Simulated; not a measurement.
Question: These are the eigenvalues of the occupied orbitals of an atom or ion with whole-number occupations (eV). All-electron calculation, scalar-relativistic Kohn-Sham, r2SCAN, spin-polarised, spherical densities, finite nucleus; meta-GGA in the generalised Kohn-Sham scheme; Fermi nuclear charge, rms radius of each element as measured or else 0.836 A^(1/3) + 0.57 fm. Program: a radial shooting solver on a logarithmic mesh with Libxc functionals.

orbital  eigenvalue
1s down   -108150.7
1s up     -108150.7
2s up     -20834.15
2s down   -20834.08
2p up     -17666.30
2p down   -17666.20
3s up     -5959.413
3s down   -5954.327
3p up     -5067.664
3p down   -5062.358
3d up     -4253.565
3d down   -4249.531
4s up     -2193.764
4s down   -2186.694
4p up     -1893.145
4p down   -1886.583
4d up     -1578.279
4d down   -1571.650
4f up     -1247.634
4f down   -1239.930

Which element is it, and in what charge state? The configuration may be excited. Open shells, if any, are filled with parallel spins first.

Answer: Z = 89, actinium, charge +32: Ac32+ in [Kr] 4d10 4f11. The list shows which subshells hold electrons but not how many an open one holds; the 1s level, -3974.5 hartree, gives Z - s = 89.2 by -(Z - s)^2/2, which with screening and relativity narrows Z to a few neighbours, and the depths of the outer levels then fix element, charge and occupations together.

Run time: the calculation behind this took 0.19 s of wall time on one thread (processor not recorded).
